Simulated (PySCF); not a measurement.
A geometry optimisation on C10H26Al2O2.

Method: PBE0-D3(BJ)/def2-SVP geometry optimisation, gas phase (PySCF 2.14.0). Start geometry: GFN2-xTB. A driver script takes a list of jobs; this job's settings line and coordinates (Å) are shown.

Command:
```bash
OMP_NUM_THREADS=2 python probes_run.py task.json out
```

Input:
```
{"job": {"xc": "PBE0", "basis": "def2-SVP", "d3": "d3bj", "grid": 1, "maxiter": 40, "shake": 0.03, "kind": "geom"}, "charge": 0, "multiplicity": 1}
Al     0.689410     1.246140    -0.305710
C     -0.244100     2.767560    -1.394990
C      2.460730     1.462770     0.281450
O      0.433250    -0.309300    -1.115710
C      0.879450    -0.826440    -2.336910
C      2.085640    -1.665050    -2.001270
C     -0.145830    -1.590210    -3.067760
Al    -0.771100    -1.020250     0.117410
C      0.028630    -2.552210     1.151400
C     -2.727320    -1.129810    -0.448830
O     -0.562490     0.609800     0.947960
C     -1.034030     1.183910     2.130530
C     -1.328290     0.115140     3.120410
C     -0.154380     2.273860     2.625920
H     -0.830100     2.425140    -2.251070
H      0.557050     3.473750    -1.759820
H     -0.879310     3.465920    -0.811430
H      2.657730     2.448060     0.820030
H      3.193160     1.448240    -0.544460
H      2.820120     0.721380     1.005020
H      1.165160     0.062110    -2.929970
H      2.840770    -1.168190    -1.442900
H      1.800850    -2.501600    -1.469370
H      2.552860    -2.016060    -2.929070
H      0.265830    -1.993600    -4.000060
H     -1.061040    -0.900200    -3.266370
H     -0.516730    -2.472620    -2.404260
H     -0.558930    -2.874030     1.968770
H      1.055930    -2.444840     1.461210
H      0.060940    -3.392290     0.381000
H     -2.947920    -2.080300    -0.973750
H     -3.379780    -1.131950     0.328350
H     -3.057510    -0.295120    -1.132930
H     -2.020700     1.623150     1.893780
H     -1.672990     0.513170     4.041980
H     -0.280590    -0.383540     3.383910
H     -1.905700    -0.598440     2.792110
H      0.090000     2.936980     1.801990
H     -0.524790     2.777960     3.416100
H      0.893640     1.854220     2.810170
```

Q: Estimate the output.

A: 
```
step   0  E = -1030.78761952  max force = 0.133261
step   1  E = -1030.85446483  max force = 0.018666
step   2  E = -1030.85813187  max force = 0.008357
step   3  E = -1030.85920673  max force = 0.004149
step   4  E = -1030.85947530  max force = 0.002930
step   5  E = -1030.85978489  max force = 0.002943
step   6  E = -1030.85992856  max force = 0.003209
step   7  E = -1030.86005256  max force = 0.001922
step   8  E = -1030.86012692  max force = 0.000840
step   9  E = -1030.86018890  max force = 0.000840
... (9 lines left out)
step  19  E = -1030.86076788  max force = 0.001416
step  20  E = -1030.86078470  max force = 0.001587
step  21  E = -1030.86079862  max force = 0.001054
step  22  E = -1030.86081598  max force = 0.000943
step  23  E = -1030.86083291  max force = 0.001034
step  24  E = -1030.86084592  max force = 0.001165
step  25  E = -1030.86085830  max force = 0.000872
step  26  E = -1030.86086735  max force = 0.000620
step  27  E = -1030.86087349  max force = 0.000535
step  28  E = -1030.86087410  max force = 0.000414
optimisation converged
```

Energies in Eh; «max force» is the largest Cartesian gradient component in Eh/bohr.

Q: How much energy does the optimisation release, in kcal/mol?

A: E(step 0) − E(last step) = 0.073255 Eh, which is 46.0 kcal/mol.

Q: Give the first gradient maximum in eV/Å.

A: With 1 Eh/bohr = 51.422 eV/Å, 6.853 eV/Å.

In short: final energy -1030.86087 Eh after 28 steps; dipole 0.14 D.

Hardware: 2 threads of an Intel Xeon Platinum 8259CL at 2.50 GHz (shared host). Cost: 42 min wall, 89 min CPU, 3.5 GiB resident at most.
Labels such as C1 count atoms from 1, the log's own numbers from 0.
